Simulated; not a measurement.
Compare A (`CC(=N)C[SeH]`) with its isomer B (`C/N=C\[Se]C`).

Program: an electronic-structure code. Geometries: PBE0-D4/def2-TZVP. ΔE: electronic, gas phase. CCSD(T)/CBS is the MP2 limit (def2-TZVPP, def2-QZVPP) plus CCSD(T) − MP2 in def2-TZVPP, frozen cores. Functionals use def2-TZVPP. B3LYP here is the variant with VWN-RPA as its local correlation; programs differ in this. For Se outer-core shells are correlated without core-valence functions, which leaves a few kJ/mol of doubt a bond. Scalar relativity is left out up to krypton. Each species was taken in one conformer, which may not be the lowest.

Problem. Which is lower in electronic energy at CCSD(T)/CBS, and by how much? (Estimate.)

Solution. The program gave: A, by 7.9 kcal/mol.

Problem. Give E(B) − E(A) in kcal/mol with PBE0-D4, B3LYP, CCSD(T)/def2-TZVPP, r2SCAN-D4, MP2/def2-TZVPP, PBE-D4, ωB97M-V. (Estimate.)

Solution. The program gave: PBE0-D4 7.0, B3LYP 5.6, CCSD(T)/def2-TZVPP 7.9, r2SCAN-D4 5.2, MP2/def2-TZVPP 7.0, PBE-D4 4.5, ωB97M-V 8.6. None reverses the order clearly.

Largest T1 diagnostic: 0.012.

From PBE to PBE0 (25 % exact exchange), in def2-TZVPP and without D4, E(B) − E(A) moves by +2.5 kcal/mol. In def2-TZVPP, CCSD(T) changes the Hartree–Fock value by −2.8 kcal/mol (the triples alone add −0.9 kcal/mol) and MP2 changes it by −3.6 kcal/mol.

Wall-clock times of runs on species here (12 atoms): PBE-D4/def2-TZVPP single point (2 runs), 1.2 to 3.2 s each; wB97M-V/def2-TZVPP single point (2 runs), 4.8 to 15 s each; MP2/def2-QZVPP single point (2 runs), 13 to 46 s each; CCSD(T)/def2-TZVPP single point (2 runs), 1.7 to 5.8 min each. They ran on 4 threads of AMD EPYC 9R45 or Arm Neoverse V1. The hosts were shared, so the times are rough. The program was a development build.
